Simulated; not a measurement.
Values are calculated unless marked as measured or tabulated.
Problem. Isoelectronic series with 59 electrons, each ion in its NIST ground configuration. Level of theory: scalar-relativistic Kohn-Sham, BLYP, spin-unpolarised, spherical densities, point nucleus (a radial shooting solver on a logarithmic mesh with Libxc functionals). Total energies (hartree) and mean radii <r> (bohr) (* marks an orbital that is empty in some or all of the ions):

ion,configuration,E (hartree),4f,5p*,5s*,4d
Pr,[Xe] 4f3 6s2,-9238.0873,1.216,1.770,1.507,0.7274
Sm3+,[Xe] 4f5,-10426.5085,0.9065,1.586,1.376,0.6677
Tb6+,[Kr] 4d10 4f8 5s2 5p3,-11700.0382,0.7825,1.405,1.250,0.6210
Er9+,[Kr] 4d10 4f10 5s2 5p1,-13063.4390,0.6830,1.254,1.133,0.5775
Lu12+,[Kr] 4d10 4f11 5s2,-14518.3900,0.6003,1.125,1.027,0.5365
W15+,[Kr] 4d10 4f11 5s2,-16065.6057,0.5310,1.012,0.9315,0.4976
Ir18+,[Kr] 4d10 4f12 5s1,-17707.6629,0.4848,0.9277,0.8576,0.4661
Hg21+,[Kr] 4d10 4f13,-19448.5841,0.4473,0.8586,0.7952,0.4383
Bi24+,[Kr] 4d10 4f13,-21289.8529,0.4116,0.7937,0.7364,0.4115
Rn27+,[Kr] 4d10 4f13,-23235.2394,0.3819,0.7381,0.6852,0.3876
U33+,[Kr] 4d10 4f13,-27455.2357,0.3346,0.6475,0.6001,0.3471
Am36+,[Kr] 4d10 4f13,-29739.9195,0.3154,0.6099,0.5642,0.3298
Cf39+,[Kr] 4d10 4f13,-32149.1642,0.2985,0.5764,0.5317,0.3141
Md42+,[Kr] 4d10 4f13,-34690.4033,0.2833,0.5463,0.5020,0.2998

Estimate the row of Ac30+ ([Kr] 4d10 4f13).

Solution. E (hartree) -25288.8098; 4f 0.3565; 5p* 0.6898; 5s* 0.6402; 4d 0.3663.

Cost: 15 timed runs behind this took 0.17 to 0.25 s of wall time each (median 0.17 s), on one thread (processor not recorded).
